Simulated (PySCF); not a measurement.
Screening by computed properties: pick the candidate that meets the target.

All species are isolated and taken at one optimised geometry (atoms past krypton carry core potentials, spin–orbit coupling is left out). Electronic properties by PySCF.

Dipoles, sizes and rotational constants follow the conformer. The torsions of the flexible species, by atom-mapped SMILES:
- `[CH3:1][c:2]1[c:3]([F:4])[n:5][n:6][n:7]1[CH:8]([CH3:9])[CH3:10]`: N6–N7–C8–C9 65°
- `[CH3:1][C:2]#[C:3][CH2:4][N:5]([CH3:6])[CH:7]=[S:8]`: C3–C4–N5–C6 62°, C4–N5–C7–S8 -1°
- `[CH3:1][CH2:2][CH2:3][c:4]1[cH:5][n:6][cH:7][s:8]1`: C1–C2–C3–C4 -60°, C2–C3–C4–C5 118°
- `[CH:1]#[C:2][C:3](=[CH2:4])[CH2:5][O:6][SiH3:7]`: C2–C3–C5–O6 180°, C3–C5–O6–Si7 173°
- `[CH2:1]=[C:2]([F:3])[CH2:4][C@H:5]([CH3:6])[CH2:7][CH3:8]`: C1–C2–C4–C5 -118°, C2–C4–C5–C6 -169°, C4–C5–C7–C8 -172°

The conformers of `C[C@@H]1[C@@H](C)CC[C@@H]1F` aren't listed.

Question: Wanted: HOMO energy above -8.9 eV (wB97X-D/def2-SVPD) and smallest rotational constant below 0.74 GHz (PBE0-D3(BJ)/def2-SVP), at PBE0-D3(BJ)/def2-SVP geometries. Which candidate meets both?
A. `N#[C][Sn]([C]#N)([C]#N)[C]#N`
B. `Cc1c(F)nnn1C(C)C`
C. `CCCC1=CN=CS1`
D. `CC#CCN(C)C=S`

Answer: D. Computed values:
```csv
species,HOMO energy,smallest rotational constant
N#[C][Sn]([C]#N)([C]#N)[C]#N,-13.21 eV,0.946 GHz
Cc1c(F)nnn1C(C)C,-8.97 eV,0.801 GHz
CCCC1=CN=CS1,-8.84 eV,1.073 GHz
CC#CCN(C)C=S,-7.94 eV,0.679 GHz
```

Question: Wanted: lowest triplet excitation (Tamm–Dancoff) above 5 eV (TDA wB97X-D/def2-SVPD) and lowest singlet excitation above 7 eV (TDDFT wB97X-D/def2-SVPD), at PBE0-D3(BJ)/def2-SVP geometries. Which candidate meets both?
A. `N#[C][Sn]([C]#N)([C]#N)[C]#N`
B. `Cc1c(F)nnn1C(C)C`
C. `C[C@@H]1[C@@H](C)CC[C@@H]1F`
D. `C#CC(=C)CO[SiH3]`
E. `[C@H](C)(CC(=C)F)CC`

Answer: C. Computed values:
```
                     species  lowest triplet excitation (Tamm–Dancoff)  lowest singlet excitation
            C#CC(=C)CO[SiH3]                                   3.60 eV                    5.68 eV
            Cc1c(F)nnn1C(C)C                                   4.40 eV                    5.89 eV
         [C@H](C)(CC(=C)F)CC                                   4.51 eV                    7.24 eV
N#[C][Sn]([C]#N)([C]#N)[C]#N                                   5.79 eV                    6.88 eV
 C[C@@H]1[C@@H](C)CC[C@@H]1F                                   8.62 eV                    8.78 eV
```

Question: Wanted: HOMO–LUMO gap between 9 eV and 10 eV (wB97X-D/def2-SVPD) and electronic spatial extent ⟨r²⟩ about the centre of nuclear charge below 1230 bohr² (wB97X-D/def2-SVPD), at PBE0-D3(BJ)/def2-SVP geometries. Which candidate meets both?
A. `C=C(F)C[C@H](C)CC`
B. `CCCc1cncs1`
C. `CC#CCN(C)C=S`
D. `Cc1c(F)nnn1C(C)C`

Answer: B. Computed values:
```csv
species,HOMO–LUMO gap,electronic spatial extent ⟨r²⟩ about the centre of nuclear charge
CC#CCN(C)C=S,8.76 eV,1684 bohr²
CCCc1cncs1,9.78 eV,1201 bohr²
Cc1c(F)nnn1C(C)C,10.52 eV,1513 bohr²
C=C(F)C[C@H](C)CC,11.26 eV,1267 bohr²
```

Wall time of the runs: PBE0-D3(BJ)/def2-SVP geometry optimisation (4 runs, 9 to 20 atoms), 1.9 to 4.2 min each; TDDFT wB97X-D/def2-SVPD (7 runs, 9 to 21 atoms), 2.4 to 6.6 min each. They ran on one thread of various AMD EPYC, Arm Neoverse and Intel Xeon processors (where recorded). This isn't a like-for-like benchmark. Some hosts were shared with other jobs, which can slow a run.
